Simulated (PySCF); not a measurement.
hydrogen atom (H), doublet.

The PySCF input:
```python
from pyscf import gto, scf, dft

mol = gto.Mole()
mol.atom = '''
    H     0.00000000    0.00000000    0.00000000
'''
mol.basis = 'pcseg-0'
mol.spin = 1
mol.verbose = 4
mol.build()

mf = dft.UKS(mol)
mf.xc = 'r2scan'
mf = mf.density_fit(auxbasis='def2-universal-jkfit')
mf.kernel()
mf.analyze()
```

Question: Give the HOMO energy at the level DF-R2SCAN/pcseg-0 (PySCF).

Answer: -7.98 eV

Question: Give the total energy at the level DF-R2SCAN/pcseg-0.

Answer: -0.4968 Eh

Question: Give the number of basis functions at the level DF-R2SCAN/pcseg-0.

Answer: 2
